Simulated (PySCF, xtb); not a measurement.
C3H9ClSi2, SMILES C/C=C(/[SiH3])[SiH2]Cl.

GFN2-xTB run with xtb at its own geometry gives an orbital gap of 3.94 eV and a dipole moment of 2.11 D.

Geometry optimised at PBE0-D3(BJ)/def2-SVP. The structure was generated by enumeration; whether it is a known compound was not checked. The values are those of a single conformer.

**Question.** What does M06-2X/def2-TZVP run with PySCF give? (The exact figures need the calculation; the answer reports its results.)

**Answer.** gap 8.65 eV (levels -9.01 and -0.36 eV), dipole 2.04 D.
